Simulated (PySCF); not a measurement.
H$_{5}$Si$_{2}$ (SMILES [SiH2][SiH3]), doublet, at the geometry of the source list.

The PySCF input:
```python
from pyscf import gto, scf, dft

mol = gto.M(
    atom='''
Si    1.296700   -0.125900    0.268400
Si   -0.952300    0.080300    0.018700
H     2.186800    0.952300   -0.183700
H     1.986000   -1.370600   -0.075600
H    -1.632300   -0.348100    1.250100
H    -1.298400    1.487400   -0.207600
H    -1.586600   -0.675400   -1.070200
''',
    basis='6-31g**',
    charge=0,
    spin=1,
    verbose=4,
)

mf = dft.UKS(mol)
mf.xc = 'pbe'
mf.kernel()
```

### Question
What is the computed dipole moment (PBE/6-31G** (PySCF))?

### Answer
0.19 D

### Question
What number of basis functions does PBE/6-31G** give?

### Answer
61

### Question
What Mulliken (on the basis functions themselves) charges in atom order does PBE/6-31G** give?

### Answer
Si1 0.02, Si2 0.12, H3 -0.02, H4 -0.02, H5 -0.03, H6 -0.03, H7 -0.03

### Question
What is the computed total energy (PBE/6-31G**)?

### Answer
-581.5731 Eh

### Question
What nuclear repulsion energy does PBE/6-31G** give?

### Answer
84.1904 Eh

These values belong to the state on which the SCF converged, which isn't shown to be the lowest.
